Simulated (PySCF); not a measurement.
One of the candidates below gave these computed data.

All candidates are C3H9FSSi.

* UV, first state: lowest singlet excitation: 5.31 eV (234 nm, f = 0.000) [TDDFT B3LYP/def2-SVPD]
* Dipole: 1.50 D [B3LYP/def2-SVPD]
* Rotational structure: rotational constants A, B, C: 3.387, 1.586, 1.407 GHz [GFN2-xTB]
* Triplet: lowest triplet excitation (Tamm–Dancoff): 4.94 eV [TDA B3LYP/def2-SVPD]
* Polarisability: 87.6 au [B3LYP/def2-SVPD]
* 13C NMR: chemical shifts (computed TMS as zero) by class: 102.9 (1 C), 27.8 (1 C), 12.5 (1 C) ppm [GIAO PBE0/pcSseg-1]
* 1H NMR: chemical shifts (computed TMS as zero) by class: 4.05 (3 H), 2.36 (3 H), 1.89 (3 H) ppm [GIAO PBE0/pcSseg-1]
* NMR, other nuclei: isotropic shieldings of nuclei other than C and H, by class: 362 (1 F), 408 (1 Si), 459 (1 S) ppm [GIAO PBE0/pcSseg-1]

Electronic properties: PySCF, gas phase, density fitting. Levels stand in brackets. The structure is a single GFN2-xTB conformer in the gas phase; no vibrational or solvent corrections. Each NMR value is the plain mean over a class of atoms that symmetry, rotation or inversion makes alike.

**Question.** Which candidate is it?
A. `CCS[Si@@H](C)F`
B. `CS[C@](C)(F)[SiH3]`
C. `FC[SiH2]CCS`
D. `C[Si](C)(S)CF`

**Answer.** B. It is `CS[C@](C)(F)[SiH3]`. Numbering: `[CH3:1][S:2][C@:3]([CH3:4])([F:5])[SiH3:6]`. Its formula, C3H9FSSi, gives 0 degrees of unsaturation, so no ring and no π bond. 3 carbons fall into 3 classes; from least to most shielded: sp3 C–F carbon [C3] (102.9 ppm), methyl carbon [C4] (27.8 ppm), S-methyl carbon [C1] (12.5 ppm). Hydrogen classes from least to most shielded: 3 H on an SiH3 silicon, Si6 (4.05 ppm), 3 H on an S-methyl carbon, C1 (2.36 ppm, a mean of values up to 0.8 ppm apart in this geometry), 3 H on a methyl carbon, C4 (1.89 ppm, a mean of values up to 1.1 ppm apart in this geometry). The other shieldings belong to: 362 ppm, alkyl fluorine [F5]; 408 ppm, SiH3 silicon [Si6]; 459 ppm, sulfide sulfur [S2]. The optimised geometry has point group C1 and is an asymmetric top.

The others, at the same levels:
- `FC[SiH2]CCS` fails: its computed 13C shifts are 79.9 (1 C), 29.3 (1 C), 23.6 (1 C) ppm, 1H shifts are 5.08 (2 H), 4.10 (2 H), 2.68 (2 H), 1.60 (1 H), 1.18 (2 H) ppm and rotational constant A is 3.872 GHz (against 3.387 GHz).
- `CCS[Si@@H](C)F` fails: its computed 13C shifts are 30.6 (1 C), 22.1 (1 C), -0.2 (1 C) ppm, 1H shifts are 5.63 (1 H), 2.69 (1 H), 2.68 (1 H), 1.42 (3 H), 0.56 (3 H) ppm and rotational constant A is 3.658 GHz (against 3.387 GHz).
- `C[Si](C)(S)CF` fails: it has 2 carbon classes against 3; its computed 13C shifts are 81.0 (1 C), 2.8 (2 C) ppm, 1H shifts are 4.85 (2 H), 0.43 (6 H), -0.20 (1 H) ppm and rotational constant A is 2.593 GHz (against 3.387 GHz).

Each candidate is one conformer, not necessarily the lowest. Dipoles, sizes and rotational constants follow the conformer. The torsions of the flexible species, by atom-mapped SMILES:
- `[CH3:1][S:2][C@:3]([CH3:4])([F:5])[SiH3:6]`: C1–S2–C3–C4 63°
- `[F:1][CH2:2][SiH2:3][CH2:4][CH2:5][SH:6]`: F1–C2–Si3–C4 64°, C2–Si3–C4–C5 -61°, Si3–C4–C5–S6 178°, H–S6–C5–C4 64°
- `[CH3:1][CH2:2][S:3][Si@@H:4]([CH3:5])[F:6]`: C1–C2–S3–Si4 76°, C2–S3–Si4–C5 178°
- `[CH3:1][Si:2]([CH3:3])([SH:4])[CH2:5][F:6]`: C1–Si2–C5–F6 63°, H–S4–Si2–C1 -62°

Run times: 8 timed runs behind this (inputs of 15 atoms) took 21 to 93 s of wall time each (median 45 s), on one thread of various Arm Neoverse and Intel Xeon processors. Among them: PBE0/pcSseg-1 NMR shielding (4 runs), 21 to 45 s each; TDDFT B3LYP/def2-SVPD, 93 s. This isn't a like-for-like benchmark. The hosts were shared, so the times are rough.
